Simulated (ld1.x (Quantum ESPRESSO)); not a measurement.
LDA (PZ) PAW dataset for promethium, fully relativistic all-electron reference.

ld1.x (Quantum ESPRESSO) 7.5 was run on this input:

```
&input
   title='Pm', zed=61., rel=2, dft='PZ', iswitch=3,
   config='[Xe] 4f4 5d1 5f-2 6s1 6p1', rel_dist='average',
   nld=7, rlderiv=3.40, eminld=-5.0, emaxld=5.0, deld=0.02
 /
 &inputp
   pseudotype=3, lpaw=.true., tm=.true., lloc=-1, rcloc=2.25,
   nlcc=.true., new_core_ps=.true.,
   which_augfun='PSQ', rmatch_augfun_nc=.true.,
   file_pseudopw='Pm.UPF', file_wfcaegen='ae.wfc', file_wfcncgen='nc.wfc', file_beta='beta', file_chi='chi', file_wfcusgen='us.wfc'
 /
8
5S  1  0   2.00   0.00  2.25  2.50  0.0
6S  2  0   1.00   0.00  2.25  2.50  0.0
5P  2  1   6.00   0.00  2.15  2.35  0.0
6P  3  1   1.00   0.00  2.15  2.35  0.0
5D  3  2   1.00   0.00  2.80  3.15  0.0
5D  3  2   0.00   0.50  2.80  3.15  0.0
5F  4  3  -2.00   0.15  2.00  2.75  0.0
5F  4  3  -2.00   2.10  2.00  2.75  0.0
 &test
   configts(1)='5s2 5p6 5d1 6s1 6p1'
 /
```

Command:

```bash
ld1.x < Pm.in > Pm.out
```

The program printed (shortened: banner, matrices, multipoles, cross overlaps and the repeated all-electron block are left out):

```
[... start of the log left out ...]
     Speed at rcutus      0.209 a.u.,  v/c =  0.001525,  (v/c)^2 = -0.00000233

     Wfc 6P LC norm =  0.99998284 SC norm =  0.00001687 missing  0.00000028
     Speed at rcutus      0.212 a.u.,  v/c =  0.001547,  (v/c)^2 =  0.00000239

     Wfc 6P LC norm =  0.99998468 SC norm =  0.00001296 missing  0.00000235
     Speed at rcutus      0.146 a.u.,  v/c =  0.001066,  (v/c)^2 =  0.00000114

     Wfc 5D LC norm =  0.99993077 SC norm =  0.00006920 missing  0.00000002
     Speed at rcutus      0.393 a.u.,  v/c =  0.002865,  (v/c)^2 =  0.00000821

     Wfc 5D LC norm =  0.99993430 SC norm =  0.00006322 missing  0.00000248
     Speed at rcutus      0.403 a.u.,  v/c =  0.002944,  (v/c)^2 =  0.00000867
      Wfc-us  5S rcutus= 2.495  Estimated cut-off energy=     9.10 Ry
      Wfc-us  6S rcutus= 2.495  Estimated cut-off energy=    18.54 Ry
      Wfc-us  5P rcutus= 2.373  Estimated cut-off energy=    15.05 Ry
      Wfc-us  5P rcutus= 2.373  Estimated cut-off energy=    14.88 Ry
      Wfc-us  6P rcutus= 2.373  Estimated cut-off energy=    27.43 Ry
      Wfc-us  6P rcutus= 2.373  Estimated cut-off energy=    26.35 Ry
      Wfc-us  5D rcutus= 3.124  Estimated cut-off energy=    11.85 Ry
      Wfc-us  5D rcutus= 3.124  Estimated cut-off energy=    11.82 Ry
      Wfc-us  5D rcutus= 3.124  Estimated cut-off energy=    19.38 Ry
      Wfc-us  5D rcutus= 3.124  Estimated cut-off energy=    18.91 Ry
      Wfc-us  5F rcutus= 2.757  Estimated cut-off energy=    18.43 Ry
      Wfc-us  5F rcutus= 2.757  Estimated cut-off energy=    18.40 Ry
      Wfc-us  5F rcutus= 2.757  Estimated cut-off energy=    21.22 Ry
      Wfc-us  5F rcutus= 2.757  Estimated cut-off energy=    21.19 Ry

     Required augmentation: PSQ   radius:    3.150000

 %%%%%%%%%%%%%%%%%%%%%%%%%%%%%%%%%%%%%%%%%%%%%%%%%%%%%%%%%%%%%%%%%%%%%%%%%%%%%%
     Error in routine find_q (1):
     problem finding q
 %%%%%%%%%%%%%%%%%%%%%%%%%%%%%%%%%%%%%%%%%%%%%%%%%%%%%%%%%%%%%%%%%%%%%%%%%%%%%%

     stopping ...
```

The run stopped because no Bessel wave vectors were found for the pseudised augmentation function at its matching radius.

The run took about 0.33 s on one core of a shared server CPU.
